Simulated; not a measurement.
A set of 12 reactions (isomerisation), with CCSD(T)/CBS values in kJ/mol:

| reaction | ΔE |
| --- | --- |
| `F/C=N/[SiH3]` → `F[SiH]1CN1` | -107.2 |
| `C[SiH]([SiH3])[SeH]` → `[SiH3]C[SiH2][SeH]` | -1.1 |
| `CC(C)=CC(C)(C)C` → `CC(C)/C=C/C(C)C` | -1.8 |
| `CN[SiH](N)O` → `NC(O)N[SiH3]` | 276.2 |
| `[SiH3]B1C[SiH2]O1` → `C[Si]1([SiH3])BO1` | 87.3 |
| `OC1CC1` → `C=CCO` | -26.0 |
| `CCBBO` → `BCB(C)O` | -106.0 |
| `CB(Cl)CF` → `BCC(F)Cl` | 186.8 |
| `Cl[SiH]1C=C1` → `ClC1=C[SiH2]1` | 153.9 |
| `BOCCC` → `CBOCC` | -50.9 |
| `OC[Te][GeH3]` → `[CH3][GeH]([OH])[TeH]` | -161.2 |
| `[SiH3]C1BN1` → `B[SiH2]C=N` | 93.1 |

Computed with an electronic-structure code on PBE0-D4/def2-TZVP structures; ΔE is electronic, products minus reactants. CCSD(T)/CBS adds triple-zeta CCSD(T) − MP2 to the extrapolated MP2 energy (def2 sets, frozen cores). Double bonds are as drawn, so ΔE can hold a change between cis and trans. DFT in def2-TZVPP. B3LYP here is the variant with VWN-RPA as its local correlation; programs differ in this. def2 core potentials past Kr. For Ge, Se, Te outer-core shells are correlated without core-valence functions, which leaves a few kJ/mol of doubt a bond. Scalar relativity is left out up to krypton. One conformer a species, not always the lowest.

Task: Give the mean, mean absolute and largest difference (level minus CCSD(T)/CBS, kJ/mol) for: r2SCAN-D4, PBE0-D4, B3LYP-D4, ωB97X-V, ωB97M-V, B2PLYP, B3LYP, HF/def2-TZVPP, MP2/def2-TZVPP, CCSD/def2-TZVPP, CCSD(T)/def2-TZVPP, HF/def2-QZVPP, HF/CBS(def2), CCSD/CBS(def2). (Best estimate.)

Result: Computed: 
```
             level  mean  mean absolute  largest
         r2SCAN-D4   1.0            6.3     11.9
           PBE0-D4   2.3            8.0     19.0
          B3LYP-D4   0.6            5.8     20.6
           ωB97X-V   1.7            5.2     17.7
           ωB97M-V   1.2            4.1     12.4
            B2PLYP   0.1            3.2     14.4
             B3LYP  -0.1            7.3     21.6
     HF/def2-TZVPP   0.7           12.2     36.0
    MP2/def2-TZVPP   1.1            5.8     15.5
   CCSD/def2-TZVPP  -0.2            3.5      9.2
CCSD(T)/def2-TZVPP  -0.6            3.0     10.8
     HF/def2-QZVPP   0.8           12.1     33.7
      HF/CBS(def2)   0.8           12.1     33.3
    CCSD/CBS(def2)   0.5            2.0      5.2
```

The largest T1 diagnostic in the set is 0.016, for `C[Si]1([SiH3])BO1` (customary mark 0.02).

CCSD(T)/CBS is a level of theory with its own doubt, and the functionals carry their triple-zeta basis error, so these figures describe this set and don't rank the functionals.

Wall times of runs on species here (7 to 24 atoms): PBE0-D4/def2-TZVPP single point (24 runs), 1.1 to 18 s each on 2 to 5 threads, plus one NVIDIA H100 GPU for 2 of the runs; wB97X-V/def2-TZVPP single point (24 runs), 3.2 to 23 s each on 2 to 5 threads, plus one NVIDIA H100 GPU for 2 of the runs; MP2/def2-QZVPP single point (24 runs), 9.5 to 46 s each on 2 to 5 threads, plus one NVIDIA H100 GPU for 2 of the runs; CCSD(T)/def2-TZVPP single point (24 runs), 28 s to 6.3 min each on 2 to 5 threads, plus one NVIDIA H100 GPU for 2 of the runs. They ran on various AMD EPYC, Arm Neoverse and Intel Xeon processors (where recorded). Some hosts and some GPUs were shared, and the program was a development build.
